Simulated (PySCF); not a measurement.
**Which functional comes closest?**

Molecule: 2-fluorophenol, C6H5FO.

Molfile (atoms numbered from 1):
```
C6H5FO
     RDKit          3D

 13 13  0  0  0  0  0  0  0  0999 V2000
    2.3350   -0.0403   -0.4303 O   0  0  0  0  0  0  0  0  0  0  0  0
    1.0160   -0.2607   -0.2882 C   0  0  0  0  0  0  0  0  0  0  0  0
    0.4205   -1.4032   -0.8222 C   0  0  0  0  0  0  0  0  0  0  0  0
   -0.9491   -1.6151   -0.6706 C   0  0  0  0  0  0  0  0  0  0  0  0
   -1.7413   -0.6939    0.0133 C   0  0  0  0  0  0  0  0  0  0  0  0
   -1.1568    0.4528    0.5544 C   0  0  0  0  0  0  0  0  0  0  0  0
    0.2027    0.6490    0.3967 C   0  0  0  0  0  0  0  0  0  0  0  0
    0.8094    1.7389    0.9013 F   0  0  0  0  0  0  0  0  0  0  0  0
    2.5485    0.7949    0.0050 H   0  0  0  0  0  0  0  0  0  0  0  0
    1.0541   -2.1146   -1.3550 H   0  0  0  0  0  0  0  0  0  0  0  0
   -1.4006   -2.5145   -1.0945 H   0  0  0  0  0  0  0  0  0  0  0  0
   -2.8133   -0.8628    0.1291 H   0  0  0  0  0  0  0  0  0  0  0  0
   -1.7396    1.1996    1.0968 H   0  0  0  0  0  0  0  0  0  0  0  0
  1  2  1  0
  2  3  2  0
  3  4  1  0
  4  5  2  0
  5  6  1  0
  6  7  2  0
  7  8  1  0
  7  2  1  0
  1  9  1  0
  3 10  1  0
  4 11  1  0
  5 12  1  0
  6 13  1  0
M  END
```

Geometry PBE0-D3(BJ)/def2-SVP throughout; GIAO in PySCF 2.14, gas phase, one conformer, non-relativistic; equivalent atoms averaged; basis pcSseg-1.

Reference values (measured; G. Saielli, R. Bini, A. Bagno, Computational 19F NMR. 2. Organic compounds, RSC Adv. 2014, ESI (exp. from Berger-Braun-Kalinowski 1994 and Everett 1995)): δ(F8) = -141.6 ppm vs CFCl3. Computed shifts are taken against CFCl3, calculated as an isolated molecule at each level.

Problem. How do the functionals HF, LDA, PBE, KT2, KT3, B97-D, B3LYP, PBE0, mPW1PW91 perform against the reference? Times are CPU seconds on shared hosts with different chips, so compare them loosely; the GGAs took longer than the global hybrids here, which isn't the general rule, and the cause wasn't traced.

Solution. 
```csv
functional,kind,F8,abs. error F,core-s
HF,Hartree–Fock,-136.2,5.4,8.5
LDA,LDA,-178.3,36.7,20
PBE,GGA,-171.0,29.4,25
KT2,GGA,-182.8,41.2,26
KT3,GGA,-171.2,29.6,26
B97-D,GGA,-167.7,26.1,24
B3LYP,global hybrid,-161.8,20.2,16
PBE0,global hybrid,-158.5,16.9,16
mPW1PW91,global hybrid,-158.4,16.8,18
```

For ¹⁹F the closest is HF (5.4 ppm) and the furthest KT2 (41.2 ppm). One molecule is a small sample, and vibrational and solvent effects are absent from the calculation.
